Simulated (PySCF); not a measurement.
**Structure elucidation problem**

An unknown has the formula C₅H₁₃ClOSi₂. Its calculated NMR data are:

1H NMR (600 MHz, computed): δ 6.49 (m, 1H), 6.36 (m, 1H), 4.84 (s, 2H), 4.42 (m, 1H), 3.74 (d, 2H), 0.27 (d, 6H).

13C{1H} NMR (computed): δ 149.3 (C), 135.9 (CH2), 57.1 (CH2), -5.7 (CH3).

PySCF 2.14 calculation with GFN2-xTB structure and shielding tensors at PBE0/pcSseg-1 (GIAO); relativity neglected, one computed conformer, averaged over atoms made equivalent by symmetry, fast rotation or ring inversion, no solvent model.

Chemical shifts δ = σref − σ; 1H and 13C against TMS, all at this level.

Question: Which of these isomers gave the spectra?
A. C=C(Cl)[SiH2]OC[SiH](C)C
B. CCO/C(=C\[SiH3])[SiH2]CCl
C. CC/C(=C\[SiH2]OC)[SiH2]Cl
D. CCO/C(=C/[SiH3])[SiH2]CCl
E. C=C(Cl)CO[SiH2][SiH](C)C

Answer: A. 

1. Rings plus π bonds: 1 (no ring in the answer).
2. 4 carbon signals for 5 carbons: some carbons are equivalent by symmetry or fast rotation.
3. Carbon types of the structure: 1 × C, 2 × CH2, 2 × CH3, leaving 3 H on heteroatoms.
4. δC 149.3: fully substituted alkene carbon; as expected for a trigonal carbon in a double bond.
5. δC 135.9: terminal =CH2 carbon; the olefinic region.
6. δC -5.7: methyl carbon bonded to Si; an electropositive neighbour leaves it electron-rich and shielded.
7. δH 6.49, 6.36: hydrogen on a terminal =CH2 carbon; a vinylic proton, deshielded by the sp2 carbon and the C=C anisotropy.
8. δH 0.27: hydrogen on a methyl carbon bonded to Si; an electropositive neighbour shields it, as in TMS itself.

The others: CCO/C(=C/[SiH3])[SiH2]CCl would give 5 carbon signals, not 4; CCO/C(=C\[SiH3])[SiH2]CCl would give 5 carbon signals, not 4; CC/C(=C\[SiH2]OC)[SiH2]Cl would give 5 carbon signals, not 4; C=C(Cl)CO[SiH2][SiH](C)C has carbons computed at 151.3, 117.0, 72.6, -4.9.

Carbons that carry Cl, above all several Cl atoms, come out too deshielded, partly because spin–orbit coupling is missing. Shifts are as computed. Against solution values, carbons near 30 ppm lie about +3 ppm off and those near 130 ppm about +5 ppm; carbons on Cl a further +6 ppm. Of 1211 compounds with measured shifts, 218 miss one by over three times the rms of a fit or turn the order of signals round; such compounds aren't used in these exercises. No couplings were computed; multiplicities are counted from neighbouring protons, with m where these are inequivalent, close in shift, in a saturated or five-membered ring or joined by F or P, and br s for small geminal =CH2 splittings.

Cost: 5 timed runs behind this (PBE0/pcSseg-1 NMR shielding; inputs of 22 atoms) took 92 s to 2.3 min of wall time each (median 1.9 min), on one thread of Arm Neoverse N1 or Intel Xeon at 2.7 GHz. The hosts were shared, so the times are rough.
